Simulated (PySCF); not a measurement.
Species: C3H7BO2.
Structure used (PBE0-D3(BJ)/def2-SVP), in Å, numbered top down from 1:
```xyz
13
C3H7BO2 angstrom
B      2.0581   -0.3937    1.2423
C      0.7316   -0.2412    0.4448
O     -0.4353   -0.7342    1.0334
C     -1.5029   -0.2620    0.2456
C     -0.8958    0.9246   -0.5389
O      0.4139    1.0284   -0.0384
H      2.1835   -1.3268    1.9940
H      2.9855    0.3256    0.9702
H      1.0150   -0.9127   -0.4359
H     -2.3280    0.0320    0.9116
H     -1.8710   -1.0481   -0.4395
H     -1.4159    1.8783   -0.3675
H     -0.8897    0.7206   -1.6266
```

The closed-shell ground state was solved at several levels (PySCF, density fitting, gas phase, non-relativistic).

```json
{"level": "B97-2/pcSseg-1", "basis functions": "137", "total energy (Eh)": "-293.6307", "HOMO (eV)": "-7.18", "LUMO (eV)": "-1.57", "gap (eV)": "5.61", "dipole (D)": "1.79"}
{"level": "wB97X-D/pcSseg-1", "basis functions": "137", "total energy (Eh)": "-293.6402", "HOMO (eV)": "-9.35", "LUMO (eV)": "0.36", "gap (eV)": "9.71", "dipole (D)": "1.81"}
{"level": "KT3/pcSseg-1", "basis functions": "137", "total energy (Eh)": "-298.0888", "HOMO (eV)": "-6.10", "LUMO (eV)": "-2.56", "gap (eV)": "3.54", "dipole (D)": "1.65"}
{"level": "BP86/pcSseg-1", "basis functions": "137", "total energy (Eh)": "-293.7329", "HOMO (eV)": "-6.04", "LUMO (eV)": "-2.70", "gap (eV)": "3.34", "dipole (D)": "1.79"}
{"level": "KT2/pcSseg-1", "basis functions": "137", "total energy (Eh)": "-298.4595", "HOMO (eV)": "-6.08", "LUMO (eV)": "-2.67", "gap (eV)": "3.41", "dipole (D)": "1.69"}
{"level": "BHandHLYP/pcSseg-1", "basis functions": "137", "total energy (Eh)": "-293.5701", "HOMO (eV)": "-8.91", "LUMO (eV)": "-0.52", "gap (eV)": "8.39", "dipole (D)": "1.83"}
{"level": "PBE0/cc-pVDZ", "basis functions": "119", "total energy (Eh)": "-293.4447", "HOMO (eV)": "-7.25", "LUMO (eV)": "-1.49", "gap (eV)": "5.76", "dipole (D)": "1.67"}
{"level": "CAM-B3LYP/pcSseg-1", "basis functions": "137", "total energy (Eh)": "-293.6050", "HOMO (eV)": "-8.86", "LUMO (eV)": "-0.49", "gap (eV)": "8.37", "dipole (D)": "1.81"}
{"level": "PBE0/6-31G*", "basis functions": "98", "total energy (Eh)": "-293.4224", "HOMO (eV)": "-7.21", "LUMO (eV)": "-1.27", "gap (eV)": "5.94", "dipole (D)": "1.74"}
{"level": "BLYP/pcSseg-1", "basis functions": "137", "total energy (Eh)": "-293.6348", "HOMO (eV)": "-5.83", "LUMO (eV)": "-2.52", "gap (eV)": "3.31", "dipole (D)": "1.73"}
```

Task: What might PBE0/6-311+G(2d,p) (204 basis functions) give for the same quantities?

Result: Total energy -293.5163 Eh, HOMO -7.51 eV, LUMO -1.66 eV, gap 5.85 eV, dipole 1.75 D.

Task: Over all these levels, which gives the widest orbital gap and which the narrowest?

Result: wB97X-D/pcSseg-1 (range-separated hybrid) has the widest, 9.71 eV, and BLYP/pcSseg-1 (GGA) the narrowest, 3.31 eV. The two share the basis. From the narrowest to the widest the HOMO moves by -3.52 eV and the LUMO by +2.88 eV.

Task: How much does the basis alone move the frontier levels among the 3 PBE0 rows (the withheld one included)?

Result: The HOMO by 0.30 eV and the LUMO by 0.39 eV. By rising basis size (HOMO, LUMO in eV): 6-31G* -7.21, -1.27; cc-pVDZ -7.25, -1.49; 6-311+G(2d,p) -7.51, -1.66.

Task: In the pcSseg-1 basis, how does the gap go with the fixed share of exact exchange?

Result: BLYP (0 %) 3.31 eV; BP86 (0 %) 3.34 eV; KT2 (0 %) 3.41 eV; KT3 (0 %) 3.54 eV; B97-2 (21 %) 5.61 eV; BHandHLYP (50 %) 8.39 eV. Each rise in the share widens the gap here.

Task: How far do the dipole and the HOMO energy spread over the levels?

Result: The dipole runs from 1.65 to 1.83 D (mean 1.75 D) and the HOMO from -9.35 to -5.83 eV.

One conformer stands for the species.

The pairwise dispersion term of wB97X-D wasn't added to the energies; at a given geometry it leaves orbitals and properties as they are.

Time and hardware: 11 timed runs behind this (inputs of 13 atoms) took 14 to 39 s of wall time each (median 25 s), on one thread of Arm Neoverse N1. For example: PBE0/6-31G* NMR shielding, 14 s; B97-2/pcSseg-1 NMR shielding, 19 s; wB97X-D/pcSseg-1 NMR shielding, 25 s; BP86/pcSseg-1 NMR shielding, 26 s; KT2/pcSseg-1 NMR shielding, 27 s; PBE0/6-311+G(2d,p) NMR shielding, 39 s. The times give a sense of scale, and aren't a controlled comparison. The hosts were shared with other jobs, which can slow a run.
